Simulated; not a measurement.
**Reading a saddle point**

A first-order saddle point of C₂H₁₀SSi, singlet, PBE0-D4/def2-TZVP, with one imaginary mode of 905i cm⁻¹:

```xyz
14
angstrom
Si -0.7765 -0.2033 0.2665
S 1.1990 -1.8800 0.1535
H -1.8335 0.7991 -0.1204
H -1.5480 -1.4631 0.3484
C 0.0274 0.6179 1.7328
H 0.4467 -0.6751 -0.9649
C -0.0730 0.2240 -1.7346
H 2.2008 -1.0251 0.4238
H 0.8634 1.2392 1.3997
H -0.6969 1.2716 2.2258
H 0.4182 -0.1220 2.4300
H -1.0247 0.0278 -2.2253
H 0.0619 1.2860 -1.5319
H 0.7352 -0.0971 -2.4035
```

Basis: def2-TZVPP and def2-QZVPP; cores frozen in the correlated methods. Extrapolation: Hartree–Fock as exp(−7.88 √X), correlation as X^−2.97.

(1) Which contacts change along the imaginary mode, and what lies on either side? (Judge from chemistry; the calculation decides.)

(2) Which side is lower, and how far does the saddle lie above each? (Judge from chemistry; the value comes from the calculation.)

No T1 diagnostic of these runs exceeds 0.011. The start structure is not quite a true minimum (one mode of 30i cm⁻¹).

Results:

(1) By the calculation: The step is CH₆SSi ([CH3][SiH2][SH]) + CH₄ → C₂H₈Si (C[SiH2]C) + H₂S, with the molecules in contact on both sides. Shortening one way: Si1–C7, S2–H6; lengthening the same way: Si1–S2, H6–C7.
```csv
pair,one side (Å),saddle (Å),other side (Å)
Si1–C7,4.14,2.16,1.87
S2–H6,3.60,1.81,1.34
Si1–S2,2.14,2.59,4.08
H6–C7,1.09,1.29,3.65
```

(2) Computed: The side with Si1–S2, H6–C7 short is lower by 0.670 eV; the saddle lies 3.064 eV above it and 2.393 eV above the other (CCSD(T) at an estimated basis limit (MP2 extrapolated from triple and quadruple zeta, plus CCSD(T) − MP2 in triple zeta); electronic energies).

Labels in which every atom is bracketed show which atoms are joined, not bond orders.

For scale, one of the runs: CCSD(T)/def2-TZVPP, 286 basis functions, launched by `dft run in.yaml --threads 8 --pin off --events-out ev --progress --plain --max-ram 19148MiB`. The run took 37 s on 8 CPU threads of an Intel Xeon 6975P-C (shared host), with 8.8 GiB of host memory at its peak.
